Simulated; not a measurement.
C2H6F2OSi can be A, `COC(F)(F)[SiH3]`, or B, `CC[Si](O)(F)F`.

Calculated with an electronic-structure code (gas phase, PBE0-D4/def2-TZVP geometries, no zero-point term in ΔE). CCSD(T)/CBS adds triple-zeta CCSD(T) − MP2 to the extrapolated MP2 energy (def2 sets, frozen cores). Functionals use def2-TZVPP. B3LYP here is the variant with VWN-RPA as its local correlation; programs differ in this. Each species was taken in one conformer, which may not be the lowest.

(1) Which isomer does CCSD(T)/CBS put lower? Give the gap. (Best estimate.)

(2) Give E(B) − E(A) in kJ/mol with B3LYP-D4, ωB97M-V, LDA (SPW92), r2SCAN-D4, CCSD(T)/def2-SVP, CCSD/def2-TZVPP, PBE0-D4. (Best estimate.)

(3) Does the order hold for the free energy at 298.15 K (harmonic terms from PBE0-D4)? (Best estimate.)

Largest T1 diagnostic: 0.012.

## Answers

(1) Computed: B, by 651.4 kJ/mol.

(2) The calculation gave: B3LYP-D4 -621.9, ωB97M-V -628.5, LDA (SPW92) -589.6, r2SCAN-D4 -626.6, CCSD(T)/def2-SVP -551.7, CCSD/def2-TZVPP -643.7, PBE0-D4 -617.0. None reverses the order clearly.

(3) The calculation gave: Yes: G(B) − G(A) = -632.6 kJ/mol, for one conformer each. Modes under 60 cm⁻¹, often nearly free rotors, make the harmonic entropy too high.

Leaving LDA and LC-ωPBE aside and taking each functional with its dispersion term where it has one, the values, not all of them listed here, spread over 52.1 kJ/mol, from PBE-QIDH to revPBE-D4. LDA lies +3.0 kJ/mol from PBE without D4. From r2SCAN to r2SCAN0 (25 % exact exchange), in def2-TZVPP and without D4, E(B) − E(A) moves by −14.0 kJ/mol.

Wall times of runs on species here (12 atoms): revPBE-D4/def2-TZVPP single point (2 runs), 1.7 to 2.2 s each; r2SCAN-D4/def2-TZVPP single point (2 runs), 3.6 to 5.5 s each; CCSD(T)/def2-SVP single point (2 runs), 7 to 9.5 s each; CCSD(T)/def2-TZVPP single point (2 runs), 3.3 to 6 min each. They ran on 4 threads of Arm Neoverse V2 or Intel Xeon Platinum 8488C. The hosts were shared, and the program was a development build.
